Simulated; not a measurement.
Md XXIV, configuration [Xe] 4f14 5d10.

All-electron calculation, Dirac Kohn-Sham, exchange-only PBE, spin-unpolarised, spherical densities, finite nucleus; Fermi nuclear charge, rms radius 5.89 fm (estimated from 0.836 A^(1/3) + 0.57 fm). Program: a radial shooting solver on a logarithmic mesh with Libxc functionals.

Energy parts (Ry):
| part | energy |
|---|---|
| total | -71249.4944 |
| kinetic | 92475.9151 |
| electron-nucleus | -185526.9600 |
| Hartree | 22889.4796 |
| exchange | -1087.9292 |

Orbitals (lengths in bohr, moments of r in powers of bohr; <r^-3> diverges for s and p1/2; r(max) is where P^2 peaks):
\begin{tabular}{lrrrr}
orbital & occ. & eigenvalue (Ry) & <r^-3> & r(max) \\ \hline
1s1/2 & 2 & -10754.55 & - & 0.006778 \\
2s1/2 & 2 & -2116.644 & - & 0.04184 \\
2p1/2 & 2 & -2052.453 & - & 0.02891 \\
2p3/2 & 4 & -1599.847 & 49880 & 0.03909 \\
3s1/2 & 2 & -579.9960 & - & 0.1188 \\
3p1/2 & 2 & -549.8579 & - & 0.1092 \\
3p3/2 & 4 & -442.9932 & 12910 & 0.1292 \\
3d3/2 & 4 & -395.5773 & 2318 & 0.09855 \\
3d5/2 & 6 & -375.2101 & 1679 & 0.1037 \\
4s1/2 & 2 & -184.6118 & - & 0.2630 \\
4p1/2 & 2 & -170.4867 & - & 0.2579 \\
4p3/2 & 4 & -141.1547 & 3614 & 0.2953 \\
4d3/2 & 4 & -118.8766 & 623.3 & 0.2816 \\
4d5/2 & 6 & -113.6789 & 437.9 & 0.2919 \\
4f5/2 & 6 & -84.41959 & 114.9 & 0.2424 \\
4f7/2 & 8 & -82.95367 & 106.1 & 0.2467 \\
5s1/2 & 2 & -71.87759 & - & 0.5291 \\
5p1/2 & 2 & -65.85495 & - & 0.5377 \\
5p3/2 & 4 & -57.55594 & 1040 & 0.6062 \\
5d3/2 & 4 & -48.43296 & 165.7 & 0.6307 \\
5d5/2 & 6 & -47.06427 & 116.6 & 0.6498 \\
\end{tabular}

The highest occupied level is 5d5/2 at -640.34 eV. The electron density at the nucleus is 1.328e+07 e/bohr^3.

The run behind this took 0.2 s of wall time on one thread (processor not recorded).
